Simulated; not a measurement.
Isolated molecules relaxed with PBE0-D4/def2-TZVP; ΔE leaves out vibrations. CBS: MP2 limit from def2 TZ/QZ plus the TZ coupled-cluster correction, frozen cores. This one scheme is used for every species. DFT in def2-TZVPP. For Ge outer-core shells are correlated without core-valence functions, which leaves a few kJ/mol of doubt a bond. Scalar relativity is left out up to krypton. One conformer a species, not always the lowest.

Reaction (formal exchange of groups at a Zn–C bond): `[CH3][Zn][F]` + `[OH][GeH]1[CH2][SiH2]1` → `[F][Zn][GeH]1[CH2][SiH2]1` + CH₃OH

`[CH3][Zn][F]`:

```xyz
6

C     0.141   -0.454   -0.568
Zn   -0.223    0.719    0.899
F    -0.557    1.796    2.243
H    -0.709   -0.482   -1.251
H     1.019   -0.112   -1.118
H     0.329   -1.466   -0.205
```

`[OH][GeH]1[CH2][SiH2]1`:

Z-matrix (Å, degrees):
```
Ge
C 1 1.983
Si 1 2.303 2 51.8
O 1 1.784 2 111.2 3 -112.3
H 1 1.533 2 117.5 3 118.0
H 2 1.088 1 114.4 3 111.6
H 2 1.087 1 117.8 3 -113.8
H 3 1.482 1 120.9 2 -103.0
H 3 1.483 1 121.7 2 103.3
H 4 0.959 1 111.6 2 126.7
```

`[F][Zn][GeH]1[CH2][SiH2]1`:

```xyz
10

F     2.274   -3.384    1.594
Zn    1.714   -1.948    0.744
Ge    0.939   -0.021   -0.326
C    -1.034    0.051   -0.785
Si   -0.720    1.337    0.536
H     1.784    0.572   -1.460
H    -1.620   -0.825   -0.525
H    -1.241    0.393   -1.796
H    -1.282    1.066    1.879
H    -0.816    2.760    0.137
```

CH₃OH:

```xyz
6

C     0.049    0.296   -0.192
O    -0.671   -0.759    0.403
H    -0.672    0.913   -0.728
H     0.795   -0.061   -0.913
H     0.554    0.928    0.550
H    -0.054   -1.318    0.880
```

| level | ΔE (kJ/mol) |
| --- | --- |
| PBE-D4 | 24.7 |
| PBE0-D4 | 21.4 |
| MP2/def2-TZVPP | 39.4 |
| SCS-MP2/def2-TZVPP | 37.1 |
| CCSD(T)/def2-TZVPP | 33.0 |
| MP2/def2-QZVPP | 35.8 |
| SCS-MP2/def2-QZVPP | 34.4 |
| HF/CBS(def2) | 19.7 |

What does CCSD(T)/CBS give? (Estimate.)

The calculation gave: +26.6 kJ/mol. The listed levels differ from it by -1.9, -5.2, 12.8, 10.5, 6.4, 9.2, 7.8, -6.9 kJ/mol.

Largest T1 diagnostic among the species: 0.016.

From PBE to PBE0 (25 % exact exchange), in def2-TZVPP and without D4, ΔE moves by −3.1 kJ/mol. In def2-TZVPP, CCSD(T) changes the Hartree–Fock value by +13.5 kJ/mol (the triples alone add +1.6 kJ/mol) and MP2 by +19.9 kJ/mol.

Wall times of runs on species here (6 to 10 atoms): PBE-D4/def2-TZVPP single point (4 runs), 0.95 to 2.6 s each on 2 to 4 threads, plus one NVIDIA H100 GPU for one of the runs; PBE0-D4/def2-TZVP relaxation (4 runs), 5.5 to 47 s each on 2 to 4 threads, plus one NVIDIA H100 GPU for one of the runs; CCSD(T)/def2-TZVPP single point (2 runs), 6.5 to 39 s each on 2 to 4 threads; CCSD(T)/def2-QZVPP single point, 87 s on 2 threads. They ran on AMD EPYC 7R13 or Intel Xeon 6975P-C (where recorded). Some hosts and some GPUs were shared with other jobs. The program was a development build.
